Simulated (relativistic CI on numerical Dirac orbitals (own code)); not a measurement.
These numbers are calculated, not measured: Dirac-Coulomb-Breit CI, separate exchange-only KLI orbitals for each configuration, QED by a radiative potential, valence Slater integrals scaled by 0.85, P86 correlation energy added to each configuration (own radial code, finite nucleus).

Configurations in the expansion (outside the closed core [Xe] 4f14 5d10 6s2): 5f.6p6, 6p6.6d, 6p6.7s, 6p6.7p, 6p6.5g, 6p6.8s, 6p6.7d, 5f.6p5.6d, 6p6.6f, 6p6.8p, 6p6.9s, 6p6.8d, 6p6.7f, 6p6.9p, 6p6.10s, 6p6.10p, 5f.6p5.6f, 5f2.6p5, 5f.6p5.7s, 5f.6p5.7p. Double excitations out of closed p, d and f shells are left out; levels of such configurations are missing from the list, as are those of other unlisted configurations, and high levels can miss mixing partners.

Correlation outside the listed configurations is missing or only estimated: errors of thousands of cm⁻¹ between configurations and terms are usual at this charge. Rates and lifetimes follow the computed energies and can be off by large factors. The fine structure of a lone outer electron comes out too small, for d and f at times inverted, and misplaced configurations move strength between like terms. 19 of the 22 excited levels that our extract of the measured tables holds in this range could be paired (the sources list more); they are missed by 3185 cm⁻¹ on average and 5802 at most, and levels without a partner can miss by more.

Outline of the computed level scheme of Th IV. Lowest level of each configuration: 5f.6p6 2F°_5/2 at 0.0000 eV; 6p6.6d 2D_3/2 at 0.5278 eV; 6p6.7s 2S_1/2 at 2.7310 eV; 6p6.7p 2P°_1/2 at 7.3116 eV; 6p6.7d 2D_3/2 at 14.3359 eV; 6p6.8s 2S_1/2 at 14.3631 eV; 6p6.6f 2F°_5/2 at 15.4638 eV; 6p6.8p 2P°_1/2 at 16.2885 eV; 5f.6p5.6d 4G_5/2 at 17.3306 eV.

Some strong electric-dipole decays among the lowest 33 levels: 6p6.6f 2F°_7/2 → 6p6.6d 2D_5/2 (5.0e+09 s⁻¹); 6p6.6f 2F°_5/2 → 6p6.6d 2D_3/2 (4.7e+09 s⁻¹); 6p6.7d 2D_3/2 → 6p6.7p 2P°_1/2 (1.4e+09 s⁻¹); 6p6.7d 2D_5/2 → 6p6.7p 2P°_3/2 (1.3e+09 s⁻¹); 6p6.7p 2P°_3/2 → 6p6.6d 2D_5/2 (1.1e+09 s⁻¹); 6p6.7p 2P°_1/2 → 6p6.6d 2D_3/2 (9.9e+08 s⁻¹); 6p6.8s 2S_1/2 → 6p6.7p 2P°_3/2 (8.9e+08 s⁻¹); 6p6.7p 2P°_3/2 → 6p6.7s 2S_1/2 (8.8e+08 s⁻¹).

Rates of lines that live on the mixing of spin multiplicities can be off by large factors.

LS names give the leading component of a level, which can be under half, so a name can repeat, a term be missing and a line seem to break the LS rules.

Timing: the run behind this took 2.9 s on one thread of Arm Neoverse V1. The host was shared with other jobs.
